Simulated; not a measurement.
Reactions of `OC1([SiH2]F)BC1`.

Program: an electronic-structure code. Geometries: PBE0-D4/def2-TZVP. ΔE: electronic, gas phase. CCSD(T)/CBS adds triple-zeta CCSD(T) − MP2 to the extrapolated MP2 energy (def2 sets, frozen cores). This one scheme is used for every species, atoms too. DFT in def2-TZVPP. No spin–orbit coupling; open shells (•) take unrestricted orbitals. Spin–orbit coupling would lower the free atoms: a little for B, C, F, O, Si. def2 core potentials past Kr. Bonds to Te are less sure, by a few kJ/mol each and by 10 to 20 or more in all where they break to atoms, as the def2 sets lack core-valence functions. One conformer a species, not always the lowest.

```
                                                         reaction  CCSD/CBS(def2) (kJ/mol)  B2PLYP (kJ/mol)  CCSD(T)/CBS(def2) (kJ/mol)
`OC1([SiH2]F)BC1` + `CN[SiH2]O` → `CN([SiH2]O)[SiH2]F` + `OC1BC1`                      -70              -67                         -69
                             `OC1([SiH2]F)BC1` → `BC(=C)O[SiH2]F`                     -183             -189                        -182
                    `OC1([SiH2]F)BC1` + H₂ → `OC1BC1` + `F[SiH3]`                      -12              -13                          -5
    `OC1([SiH2]F)BC1` + `OC[TeH]` → `F[SiH2]C[TeH]` + `OC1(O)BC1`                      -43              -38                         -41
                       `OC1([SiH2]F)BC1` → `OC1(F)BC1` + `[SiH2]`                      436              430                         441
              `OC1([SiH2]F)BC1` + `OBS` → `F[SiH2]OBS` + `OC1BC1`                     -101             -100                         -96
             `OC1([SiH2]F)BC1` → B• + 2 C• + F• + 6 H• + O• + Si•                     4493             4519                        4563
                              `OC1([SiH2]F)BC1` → `OC1[SiH2]CB1F`                     -120             -121                        -123
                          `OC1([SiH2]F)BC1` → `OC1BC1` + `F[SiH]`                      212              207                         216
    `OC1([SiH2]F)BC1` + `O[SiH2]O` → `O[SiH2]O[SiH2]F` + `OC1BC1`                     -121             -120                        -116
```

Largest T1 diagnostic: 0.015, for `F[SiH]`.

Wall times of runs on species here (2 to 14 atoms): PBE0-D4/def2-TZVPP single point (18 runs), 0.05 to 6.5 s each on 2 to 4 threads, plus one NVIDIA H100 GPU for one of the runs; PBE0-D4/def2-TZVP relaxation (18 runs), 0.15 s to 2.5 min each on 2 to 4 threads, plus one NVIDIA H100 GPU for one of the runs; CCSD(T)/def2-TZVPP single point (18 runs), 0.1 s to 5.7 min each on 2 to 4 threads, plus one NVIDIA H100 GPU for one of the runs; PBE0-D4/def2-TZVP vibrational analysis (14 runs), 0.15 s to 3.7 min each on 2 to 4 threads, plus one NVIDIA H100 GPU for one of the runs. They ran on various AMD EPYC and Arm Neoverse processors (where recorded). Some hosts and some GPUs were shared with other jobs. The program was a development build.
